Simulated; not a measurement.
All-electron atom: Db I in [Rn] 5f14 6d3 7s2 (the NIST ground configuration).

All-electron calculation, scalar-relativistic Kohn-Sham, r2SCAN, spin-unpolarised, spherical densities, finite nucleus; meta-GGA in the generalised Kohn-Sham scheme; Fermi nuclear charge, rms radius 5.96 fm (estimated from 0.836 A^(1/3) + 0.57 fm). Program: a radial shooting solver on a logarithmic mesh with Libxc functionals.

Energy parts (eV):
part                       energy
total                 -1073573.69
kinetic                1351366.08
electron-nucleus      -2799080.80
Hartree                 390555.05
exchange-correlation    -16414.02

Orbitals (lengths in bohr, moments of r in powers of bohr; <r^-3> diverges for s and p1/2; r(max) is where P^2 peaks):
orbital  occ.  eigenvalue (eV)    r(max)  <r^-3>
1s          2        -161795.2  0.006211       -
2s          2        -31973.67   0.03878       -
2p          6        -25055.81   0.03475   85420
3s          2        -8422.190    0.1111       -
3p          6        -6551.560    0.1175   21900
3d         10        -5251.385   0.09694    2101
4s          2        -2318.896    0.2463       -
4p          6        -1710.292    0.2700    6172
4d         10        -1212.367    0.2725   553.7
4f         14        -726.2356    0.2319   128.7
5s          2        -556.8186    0.4975       -
5p          6        -360.0512    0.5610    1638
5d         10        -184.8046    0.6209   126.5
5f         14         -24.0364    0.7203   18.08
6s          2         -85.4259     1.025       -
6p          6         -37.9660     1.249   264.7
6d          3          -2.8805     1.818   7.452
7s          2          -6.5411     2.660       -

The highest occupied level is 6d at -2.880 eV. The density falls to 0.001 e/bohr^3 at r = 4.91 bohr. Summed over all electrons, <r^2> = 87.15 bohr^2, which gives a Langevin (diamagnetic) susceptibility term of -69 x 10^-6 cm^3/mol.

Timing: the calculation behind this took 0.12 s of wall time on one thread (processor not recorded).
